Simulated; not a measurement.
Reactions of CH₉AlSiSn (`[CH3][AlH][SiH2][SnH3]`).

Gas-phase electronic energies from the program, PBE0-D4/def2-TZVP geometries. CCSD(T)/CBS adds triple-zeta CCSD(T) − MP2 to the extrapolated MP2 energy (def2 sets, frozen cores). This one scheme is used for every species. def2 core potentials past Kr. For Sn outer-core shells are correlated without core-valence functions, which leaves a few kJ/mol of doubt a bond. One conformer a species, not always the lowest.

(1) Order these by ΔE at CCSD(T)/CBS, lowest first. (Best estimate.)
A. `[CH3][AlH][SiH2][SnH3]` + HCl → `[CH3][AlH][SiH2]Cl` + `[SnH4]`
B. `[CH3][AlH][SiH2][SnH3]` + H₂S → `[CH3][AlH][SH]` + `[SiH3][SnH3]`
C. `[CH3][AlH][SiH2][SnH3]` + `C=N` → `C=[N][SnH3]` + `[CH3][AlH][SiH3]`
D. `[CH3][AlH][SiH2][SnH3]` + `NC[SiH3]` → `[CH3][AlH][NH]C[SiH3]` + `[SiH3][SnH3]`
E. `[CH3][AlH][SiH2][SnH3]` + `CC=N` → `[CH3][AlH][CH]=N` + `C[SiH2][SnH3]`
F. `[CH3][AlH][SiH2][SnH3]` + `C#CF` → `[CH3][AlH][SiH2]F` + `C#[C][SnH3]`
G. `[CH3][AlH][SiH2][SnH3]` + NH₃ → `N[SiH2][SnH3]` + `[CH3][AlH2]`
H. `[CH3][AlH][SiH2][SnH3]` + `CCS` → `SC[CH2][SnH3]` + `[CH3][AlH][SiH3]`

Largest T1 diagnostic: 0.014, for `C=[N][SnH3]`.

Results:

(1) F (-2.46 eV), B (-1.13 eV), D (-0.88 eV), A (-0.49 eV), G (-0.16 eV), E (+0.07 eV), C (+0.51 eV), H (+0.66 eV).

Wall-clock times of runs on species here (2 to 15 atoms): PBE0-D4/def2-TZVP relaxation (23 runs), 0.6 s to 7.7 min each; PBE0-D4/def2-TZVP vibrational analysis (21 runs), 1.5 s to 5.8 min each. They ran on 2 to 4 threads of various AMD EPYC, Arm Neoverse and Intel Xeon processors (where recorded). Some hosts were shared, and the program was a development build.
